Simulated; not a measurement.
Saddle point of CH5BCl2O, closed shell (CH₃BCl₂O ([CH3][O][B]([Cl])[Cl]) + H₂ → BHCl₂ ([Cl][BH][Cl]) + CH₄O ([CH3][OH]) (still joined by a long B–O bond); bonds formed: B1–H7, O2–H6; bonds broken: H6–H7; bonds weakened to dative contacts: B1–O2), PBE0-D4/def2-TZVP structure:

```xyz
10
angstrom
B -0.5134 0.1570 1.0541
O 0.4791 -0.4960 0.1103
C 0.3962 -0.3482 -1.3049
Cl -1.1523 -0.9698 2.2812
Cl -1.6757 1.2977 0.3042
H 0.8841 0.4143 0.8851
H 0.4428 0.9174 1.6590
H 0.3481 0.7023 -1.5963
H 1.2861 -0.8135 -1.7252
H -0.4948 -0.8612 -1.6675
```

Energies are electronic, without zero-point energy. Barriers and step energies count from the start structure reached by relaxing down the imaginary mode; all methods use the PBE0-D4 structures, on which another method's saddle can fall below an end. Computed with an electronic-structure code (basis: def2-TZVPP, with def2-QZVPP for the basis limit); correlated methods freeze the cores. B3LYP uses VWN-RPA correlation. Extrapolation: Hartree–Fock as exp(−7.88 √X), correlation as X^−2.97.

```tsv
method	barrier (kcal/mol)	step energy (kcal/mol)
SPW92	31.45	8.09
PBE-D4	40.46	14.33
BLYP-D4	?	17.74
r2SCAN-D4	43.66	14.68
B97M-V	46.96	15.95
PBE0-D4	42.62	12.50
B3LYP-D4	47.88	15.89
r2SCAN0-D4	?	13.04
BHLYP-D4	50.87	14.14
CAM-B3LYP-D4	47.28	14.24
wB97X-V	46.20	13.04
wB97M-V	46.38	13.41
B2PLYP	48.18	15.47
PBE-QIDH	44.69	11.91
RPA on PBE	48.04	14.47
HF	61.71	17.35
MP2	?	13.56
CCSD	49.39	13.45
CCSD(T)	47.61	13.54
```

Question: Fill in the withheld barriers. (An estimate is asked for; the value comes from the calculation.)

Answer: The calculation gives: BLYP-D4 46.84; r2SCAN0-D4 44.88; MP2 46.20 kcal/mol. Each is the energy of the saddle less that of the start structure, by the same method.

For comparison, the barrier by CCSD(T) at an estimated basis limit (MP2 extrapolated from triple and quadruple zeta, plus CCSD(T) − MP2 in triple zeta) is 47.41 kcal/mol.

The T1 diagnostic stays at or below 0.012.

Labels in which every atom is bracketed show which atoms are joined, not bond orders.

For scale, one of the runs: CCSD(T)/def2-TZVPP, 247 basis functions, launched by `dft run in.yaml --threads 4 --pin off --events-out ev --progress --plain --max-ram 9574MiB`. Hardware: 4 CPU threads of a Oxide Virtual Turin-like, shared host. Wall time 100 s; peak host memory 5.1 GiB.
